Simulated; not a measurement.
Task: Excited configurations of the francium ion Fr2+: one electron is placed in a higher orbital outside [Hg] 6p4. The ground configuration is [Hg] 6p5. All-electron calculation, scalar-relativistic Kohn-Sham, r2SCAN, spin-polarised, spherical densities, finite nucleus; open shells are filled with parallel spins first (spin-orbit coupling, left out, can overturn this in heavy ions); meta-GGA in the generalised Kohn-Sham scheme; Fermi nuclear charge, rms radius 5.6951 fm. Program: a radial shooting solver on a logarithmic mesh with Libxc functionals. Excitation = E - E(ground); binding = E(ion) - E, where the ion is the core of charge +3; n* = 3/sqrt(2 binding) in atomic units, and the quantum defect is n - n*.

outer orbital  excitation (eV)  binding (eV)     n*  quantum defect  eigenvalue (eV)  <r> (bohr)
5f                      19.475        11.729  3.231           1.769           -7.809       2.703
6d                      15.313        15.891  2.776           3.224          -12.733       3.133
6f                      24.310         6.894  4.215           1.785           -5.631       6.988
7s                      14.922        16.281  2.742           4.258          -14.172       3.924
7d                      23.005         8.198  3.865           3.135           -6.913       6.783
7f                      26.647         4.556  5.184           1.816           -3.848       11.68

Estimate the row for 7p.

Result: excitation (eV) 18.939; binding (eV) 12.265; n* 3.160; quantum defect 3.840; eigenvalue (eV) -10.613; <r> (bohr) 4.914. The Delta-SCF ionisation energy is 31.203 eV (NIST Atomic Spectra Database: 34 eV, semi-empirical). Self-interaction in the functional shifts the binding energies and quantum defects, so they are the method's values and not measured ones. Open shells are spherical and high-spin; term and fine-structure splittings are not resolved. Spin-orbit splitting is averaged out at the scalar-relativistic level.

Cost: 9 timed runs behind this took 0.24 to 0.69 s of wall time each (median 0.28 s), on one thread (processor not recorded).
